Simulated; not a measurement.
Isolated molecules relaxed with PBE0-D4/def2-TZVP; ΔE leaves out vibrations. CBS: MP2 limit from def2 TZ/QZ plus the TZ coupled-cluster correction, frozen cores. This one scheme is used for every species. DFT in def2-TZVPP. For Ge outer-core shells are correlated without core-valence functions, which leaves a few kJ/mol of doubt a bond. Scalar relativity is left out up to krypton. One conformer a species, not always the lowest.

`FB[CH2][GeH3]` + `CN[SiH3]` → `C[N]([SiH3])[GeH3]` + `CBF`  (ligand exchange at a Ge–C bond)

`FB[CH2][GeH3]`:

Cartesian coordinates in Å:
```
F -0.653 1.059 2.119
B -0.370 1.265 0.836
C 0.709 0.415 0.142
Ge -0.164 -1.142 -0.712
H -1.029 2.096 0.273
H 1.454 0.008 0.829
H 1.201 0.947 -0.676
H -1.214 -0.669 -1.730
H 0.911 -1.968 -1.437
H -0.847 -2.011 0.355
```

`CN[SiH3]`:

Z-matrix (Å, degrees):
```
C
N 1 1.447
H 1 1.093 2 109.5
H 1 1.094 2 110.9 3 -117.8
H 1 1.098 2 113.8 3 120.2
Si 2 1.716 1 123.0 3 -36.9
H 2 1.007 1 113.6 3 170.5
H 6 1.486 2 107.4 1 175.3
H 6 1.488 2 108.6 1 55.3
H 6 1.496 2 115.3 1 -64.3
```

`C[N]([SiH3])[GeH3]`:

```xyz
13

C     1.323   -0.265    0.708
N     0.119    0.082   -0.035
Si   -0.778    1.460    0.465
Ge   -0.513   -1.206   -1.188
H     2.069   -0.730    0.054
H     1.787    0.633    1.129
H     1.129   -0.957    1.538
H    -1.842    1.710   -0.540
H     0.134    2.635    0.564
H    -1.422    1.304    1.804
H     0.650   -1.600   -2.119
H    -1.688   -0.607   -1.970
H    -0.967   -2.460   -0.411
```

`CBF`:

Cartesian coordinates in Å:
```
C -0.321 0.509 -0.332
B 0.407 -0.635 0.423
F 0.229 -1.900 0.065
H -0.964 0.167 -1.144
H 0.417 1.213 -0.735
H -0.919 1.096 0.374
H 1.152 -0.450 1.348
```

```json
{"species": "`FB[CH2][GeH3]`", "r2SCANh-D4 energy (Eh)": "-2243.42328"}
{"species": "`CN[SiH3]`", "r2SCANh-D4 energy (Eh)": "-386.52346"}
{"species": "`C[N]([SiH3])[GeH3]`", "r2SCANh-D4 energy (Eh)": "-2464.71372"}
{"species": "`CBF`", "r2SCANh-D4 energy (Eh)": "-165.23639"}
```

Q: Work out ΔE.

A: ΔE = (-2464.71372) + (-165.23639) − (-2243.42328) − (-386.52346) = -0.00337 Eh = -8.8 kJ/mol. CCSD(T)/CBS gives -11.4 kJ/mol.

Largest T1 diagnostic among the species: 0.012.

From BLYP to BHLYP (50 % exact exchange), in def2-TZVPP and without D4, ΔE moves by −3.7 kJ/mol. The D4 term adds −6.1 kJ/mol with B3LYP and −3.4 kJ/mol with PBE0; it sums over pairs of atoms, weighted by their polarisabilities, and B3LYP, whose exchange is more repulsive, gets the larger term.

B3LYP here is the variant with VWN-RPA as its local correlation; programs differ in this.

Wall times of runs on species here (7 to 13 atoms): PBE0-D4/def2-TZVPP single point (4 runs), 1.7 to 20 s each; r2SCANh-D4/def2-TZVPP single point (4 runs), 2.1 to 22 s each; PBE0-D4/def2-TZVP relaxation (4 runs), 18 s to 3 min each; CCSD(T)/def2-TZVPP single point (4 runs), 12 s to 8.2 min each; PBE0-D4/def2-TZVP vibrational analysis (4 runs), 48 s to 9.5 min each. They ran on 2 to 4 threads of various AMD EPYC processors (where recorded). Some hosts were shared, and the program was a development build.
